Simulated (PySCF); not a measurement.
**The potential of point charges around `C=Nc1ccc(C#N)cc1`**

Species: `C=Nc1ccc(C#N)cc1`. Coordinates (GFN2-xTB, Å) and charges (e) from the PBE0/pcSseg-1 density (PySCF):

```tsv
atom	x	y	z	Mulliken	IAO	Hirshfeld	ESP-fitted
C1	-3.160	0.033	-0.136	+0.0302	-0.0998	+0.0287	+0.2151
N2	-2.148	0.288	-0.830	-0.4048	-0.2233	-0.1226	-0.5642
C3	-0.844	0.162	-0.407	+0.0635	+0.1175	+0.0555	+0.5997
C4	-0.354	-1.039	0.116	-0.0278	-0.1799	-0.0544	-0.3242
C5	0.980	-1.165	0.436	+0.0510	-0.1213	-0.0289	-0.1298
C6	1.847	-0.087	0.253	-0.2635	-0.0629	+0.0008	-0.1082
C7	3.210	-0.212	0.596	+0.1482	+0.1394	+0.0737	+0.3992
N8	4.317	-0.315	0.880	-0.2447	-0.2459	-0.2256	-0.4687
C9	1.362	1.115	-0.273	+0.0508	-0.1234	-0.0280	-0.0740
C10	0.034	1.231	-0.612	-0.0308	-0.1598	-0.0487	-0.4005
H11	-3.134	-0.250	0.920	+0.1077	+0.1211	+0.0513	+0.0251
H12	-4.132	0.119	-0.601	+0.1317	+0.1638	+0.0625	+0.0825
H13	-1.029	-1.873	0.245	+0.0965	+0.1605	+0.0517	+0.1828
H14	1.360	-2.093	0.838	+0.0984	+0.1717	+0.0635	+0.1798
H15	2.039	1.944	-0.418	+0.0984	+0.1722	+0.0639	+0.1677
H16	-0.354	2.152	-1.019	+0.0950	+0.1699	+0.0567	+0.2178
```

Points outside the species (Å): A (-2.3, -4.7, 2.9); B (3.4, 1.6, -3.6); C (0.1, 3.9, -4.2).

Find the potential V = 14.3996 V·Å × Σ q/r of each set of charges at these points.

In volts:

```tsv
point	nearest atom	distance (Å)	Mulliken	IAO	Hirshfeld	ESP-fitted
A	H13	4.08	+0.254	+0.207	+0.154	+0.266
B	H15	3.48	-0.071	-0.098	-0.065	-0.062
C	H16	3.66	+0.036	+0.081	+0.078	+0.081
```

How far are the other sets from the ESP-fitted one at these points?

Root-mean-square difference: Mulliken 0.027 V, IAO 0.040 V, Hirshfeld 0.065 V. The ESP scheme fits charges at the nuclei, held to the total charge, to the electrostatic potential on points at 1.4 to 2.0 times the van der Waals radii.

What energy would a point charge of -1 e have at A in the field of the ESP charges, leaving out polarisation?

-0.266 eV = -25.7 kJ/mol, an attraction.

Isolated species at its GFN2-xTB geometry (one conformer only).

These values come from a run that also computed NMR shieldings. Hardware: an Arm Neoverse V2 with one thread, shared host. Cost: 34 s wall (with the writing of density and orbital grids), 0.87 GiB resident at most.

Shape of the structure used: `[CH2:1]=[N:2][c:3]1[cH:4][cH:5][c:6]([C:7]#[N:8])[cH:9][cH:10]1`: C1–N2–C3–C4 55°.
